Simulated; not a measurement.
Species: Rf4+. Configuration: [Rn] 5f14 (the NIST ground configuration).

All-electron calculation, Dirac Kohn-Sham, PBE, spin-unpolarised, spherical densities, point nucleus. Program: a radial shooting solver on a logarithmic mesh with Libxc functionals.

Energy parts (hartree):
part                        energy
total                  -38776.1752
kinetic                 52039.4744
electron-nucleus      -104221.8586
Hartree                 14012.0284
exchange-correlation     -605.8194

Orbitals (lengths in bohr, moments of r in powers of bohr; r(90%) holds 90 % of the orbital's charge):
| orbital | occ. | eigenvalue (hartree) | r(90%) | small-component weight |
|---|---|---|---|---|
| 1s1/2 | 2 | -5799.927 | 0.0211 | 1.72e-01 |
| 2s1/2 | 2 | -1138.963 | 0.0738 | 4.17e-02 |
| 2p1/2 | 2 | -1101.351 | 0.0632 | 4.18e-02 |
| 2p3/2 | 4 | -836.3676 | 0.0792 | 3.32e-02 |
| 3s1/2 | 2 | -299.2826 | 0.180 | 1.45e-02 |
| 3p1/2 | 2 | -282.4239 | 0.172 | 1.45e-02 |
| 3p3/2 | 4 | -219.4222 | 0.202 | 1.19e-02 |
| 3d3/2 | 4 | -194.5470 | 0.179 | 1.18e-02 |
| 3d5/2 | 6 | -182.8837 | 0.187 | 1.12e-02 |
| 4s1/2 | 2 | -82.57371 | 0.374 | 5.51e-03 |
| 4p1/2 | 2 | -74.76158 | 0.374 | 5.40e-03 |
| 4p3/2 | 4 | -57.35935 | 0.429 | 4.42e-03 |
| 4d3/2 | 4 | -45.54369 | 0.429 | 4.20e-03 |
| 4d5/2 | 6 | -42.54326 | 0.444 | 3.98e-03 |
| 4f5/2 | 6 | -26.97792 | 0.433 | 3.63e-03 |
| 4f7/2 | 8 | -26.12544 | 0.440 | 3.54e-03 |
| 5s1/2 | 2 | -20.63246 | 0.740 | 1.97e-03 |
| 5p1/2 | 2 | -17.35084 | 0.765 | 1.86e-03 |
| 5p3/2 | 4 | -12.69008 | 0.884 | 1.47e-03 |
| 5d3/2 | 4 | -8.01824 | 0.976 | 1.24e-03 |
| 5d5/2 | 6 | -7.34023 | 1.02 | 1.16e-03 |
| 6s1/2 | 2 | -4.25273 | 1.61 | 4.98e-04 |
| 6p1/2 | 2 | -3.23115 | 1.79 | 4.10e-04 |
| 6p3/2 | 4 | -2.45092 | 2.14 | 2.84e-04 |
| 5f5/2 | 6 | -2.10944 | 1.44 | 6.97e-04 |
| 5f7/2 | 8 | -1.99879 | 1.48 | 6.63e-04 |
| 6d3/2 | 0 | -1.35580 | 2.92 | 1.52e-04 |
| 7s1/2 | 0 | -1.32541 | 3.62 | 1.04e-04 |
| 6d5/2 | 0 | -1.29454 | 3.04 | 1.39e-04 |

The highest occupied level is 5f7/2 at -54.390 eV. The density falls to 0.001 e/bohr^3 at r = 3.07 bohr. For comparison, the ionisation energy in NIST's Atomic Spectra Database is 64 eV (theoretical). In exact Kohn-Sham theory the highest level is minus the ionisation energy, but local and semilocal functionals leave it too shallow, through self-interaction and a potential that decays too fast; potentials with the right tail come closer.

Cost: the run behind this took 0.28 s of wall time on one thread (processor not recorded).
